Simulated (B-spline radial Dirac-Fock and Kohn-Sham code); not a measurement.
**Scattering functions of Lr³⁰⁺**

System: Lr³⁰⁺ in the configuration [Xe] 4f14 5d5.

Model: Dirac-Fock orbitals of the configuration average with a finite nucleus. Program: a radial finite-basis atomic code. f₀ is the Fourier transform of the spherical electron density, S the Waller-Hartree incoherent function, and s = sin θ/λ.

| s (Å⁻¹) | f₀ | S |
| --- | --- | --- |
| 0 | 73.000 | 0.000 |
| 0.08 | 72.612 | 0.319 |
| 0.09 | 72.509 | 0.402 |
| 0.1 | 72.395 | 0.495 |
| 0.12 | 72.132 | 0.708 |
| 0.15 | 71.653 | 1.093 |
| 0.17 | 71.279 | 1.391 |
| 0.2 | 70.639 | 1.893 |
| 0.24 | 69.647 | 2.657 |
| 0.28 | 68.511 | 3.511 |
| 0.33 | 66.910 | 4.678 |
| 0.39 | 64.771 | 6.178 |
| 0.46 | 62.049 | 8.004 |
| 0.54 | 58.756 | 10.116 |
| 0.64 | 54.554 | 12.719 |
| 0.75 | 50.049 | 15.489 |
| 0.89 | 44.770 | 18.856 |
| 1.05 | 39.552 | 22.460 |
| 1.23 | 34.694 | 26.117 |
| 1.45 | 29.895 | 29.955 |
| 1.71 | 25.337 | 33.772 |
| 2.02 | 21.067 | 37.727 |
| 2.38 | 17.494 | 41.844 |

f₀ starts at the number of electrons, 73, and has fallen to half at s ≈ 1.16 Å⁻¹. The sum of ⟨r²⟩ over the electrons is 8.271 bohr².

Values without a named source are computed, but for edge energies of neutral atoms, which are taken from tables.
